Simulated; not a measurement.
Species: Es. Configuration: [Hg] 5f11 6p4 7s2 6d2 (not the ground configuration).

All-electron calculation, scalar-relativistic Kohn-Sham, r2SCAN, spin-polarised, spherical densities, finite nucleus; open shells are filled with parallel spins first (spin-orbit coupling, left out, can overturn this in heavy ions); meta-GGA in the generalised Kohn-Sham scheme; Fermi nuclear charge, rms radius 5.85 fm (estimated from 0.836 A^(1/3) + 0.57 fm). Program: a radial shooting solver on a logarithmic mesh with Libxc functionals.

Energy parts (eV):
| part | energy |
|---|---|
| total | -919658.82 |
| kinetic | 1117673.01 |
| electron-nucleus | -2360981.68 |
| Hartree | 338346.38 |
| exchange-correlation | -14696.53 |

Orbitals (lengths in bohr, moments of r in powers of bohr; <r^-3> diverges for s and p1/2; r(90%) holds 90 % of the orbital's charge):
orbital,occ.,eigenvalue (eV),r(90%),<r^-3>,<r^2>,<r>
1s up,1,-139142.3,0.0228,-,0.0002114,0.01220
1s down,1,-139142.1,0.0228,-,0.0002114,0.01220
2s up,1,-26820.36,0.0802,-,0.003124,0.05114
2s down,1,-26820.28,0.0802,-,0.003124,0.05114
2p up,3,-21657.36,0.0799,65370,0.002917,0.04873
2p down,3,-21657.23,0.0799,65370,0.002917,0.04873
3s up,1,-6947.462,0.194,-,0.02003,0.1321
3s down,1,-6946.838,0.194,-,0.02003,0.1321
3p up,3,-5534.155,0.207,16360,0.02218,0.1381
3p down,3,-5533.481,0.207,16360,0.02217,0.1381
3d up,5,-4440.314,0.195,1685,0.01862,0.1263
3d down,5,-4439.757,0.195,1685,0.01862,0.1263
4s up,1,-1855.668,0.406,-,0.09095,0.2840
4s down,1,-1855.263,0.406,-,0.09097,0.2840
4p up,3,-1394.088,0.445,4475,0.1083,0.3089
4p down,3,-1393.801,0.445,4472,0.1083,0.3089
4d up,5,-975.2889,0.471,426.7,0.1173,0.3195
4d down,5,-974.9311,0.471,426.5,0.1173,0.3195
4f up,7,-549.8005,0.476,97.88,0.1118,0.3101
4f down,7,-549.1759,0.476,97.87,0.1117,0.3101
5s up,1,-429.8428,0.817,-,0.3764,0.5804
5s down,1,-427.8711,0.816,-,0.3754,0.5797
5p up,3,-283.5596,0.932,1124,0.4839,0.6568
5p down,3,-281.1241,0.930,1130,0.4822,0.6557
5d up,5,-140.9593,1.10,90.25,0.6551,0.7595
5d down,5,-138.0867,1.10,90.97,0.6502,0.7569
5f up,7,-11.2645,1.78,10.81,1.525,1.116
5f down,4,-7.6782,1.78,11.02,1.526,1.112
6s up,1,-66.1580,1.81,-,1.815,1.274
6s down,1,-61.3811,1.80,-,1.796,1.267
6p up,3,-31.4667,2.30,176.0,2.861,1.594
6p down,1,-26.6162,2.34,174.1,2.926,1.608
6d up,2,-3.2973,4.33,5.720,8.988,2.741
6d down,0,-0.7416,5.45,3.663,13.50,3.318
7s up,1,-5.7828,5.06,-,13.55,3.463
7s down,1,-4.5852,5.58,-,16.24,3.785

The highest occupied level is 6d up at -3.297 eV. The spin density at the nucleus is -23.38 e/bohr^3 (1s -7.35, 2s 1.00, 3s -15.83, 4s 35.27, 5s -67.50, 6s -63.50, 7s 94.55). The density falls to 0.001 e/bohr^3 at r = 5.13 bohr. Summed over all electrons, <r^2> = 93.80 bohr^2, which gives a Langevin (diamagnetic) susceptibility term of -74.3 x 10^-6 cm^3/mol. Spin moment in Bohr magnetons: 7. The electron density at the nucleus is 1.255e+07 e/bohr^3 (large components only).

Cost: the calculation behind this needed 0.36 s of wall time on one thread (processor not recorded).
